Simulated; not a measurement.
Reactions of CH$_{4}$BClO (`OBCCl`).

Isolated molecules relaxed with PBE0-D4/def2-TZVP; ΔE leaves out vibrations. CBS: MP2 limit from def2 TZ/QZ plus the TZ coupled-cluster correction, frozen cores. This one scheme is used for every species. DFT in def2-TZVPP. B3LYP here is the variant with VWN-RPA as its local correlation; programs differ in this. One conformer a species, not always the lowest.

```tsv
reaction	r2SCAN-D4 (kJ/mol)	B3LYP-D4 (kJ/mol)	CCSD/CBS(def2) (kJ/mol)	ωB97X-V (kJ/mol)	CCSD(T)/CBS(def2) (kJ/mol)
`OBCCl` + BH₃ → `BBO` + `CCl`	36	35	36	35	38
`OBCCl` + `CCl` → `ClCCCl` + `BO`	53	49	46	47	46
`OBCCl` + `CC(=N)S` → `CC(=N)SBO` + `CCl`	-51	-49	-48	-48	-49
`OBCCl` + HCl → `OBCl` + `CCl`	-82	-81	-80	-81	-79
```

Largest T1 diagnostic: 0.014, for `CC(=N)SBO`.

Wall-clock times of runs on species here: PBE0-D4/def2-TZVP vibrational analysis (8 runs), 1.5 to 95 s each. They ran on 2 threads of AMD EPYC 9R45 or Arm Neoverse V2 (where recorded). Some shared hosts; development build.
